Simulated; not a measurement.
`[SH][AlH][Br]`. Total charge 0; spin multiplicity 1.

**Question.** What are the harmonic wavenumbers in cm⁻¹ at PBE0-D4/def2-TZVP (finite differences of forces, unscaled)? (Best estimate.)

**Answer.** The program gave: 126, 272, 384, 457, 524, 569, 710, 1991, 2708.

**Question.** Is this a minimum?

**Answer.** Yes, all 9 modes are real.

**Question.** Give the ideal-gas thermochemistry at 298.15 K and 1 bar (rigid rotor, harmonic oscillator; point group Cs, symmetry number 1).

**Answer.** Zero-point energy 46.3 kJ/mol; H(298) − E = 62.0 kJ/mol; entropy 315.6 J/(mol·K), of which translation 170.6, rotation 112.4, vibration 32.6; G(298) − E = -32.0 kJ/mol.

Wall times of runs on this molecule (5 atoms): PBE0-D4/def2-TZVP relaxation, 25 s; PBE0-D4/def2-TZVP vibrational analysis, 40 s. They ran on 2 threads (processor not recorded). The program was a development build.
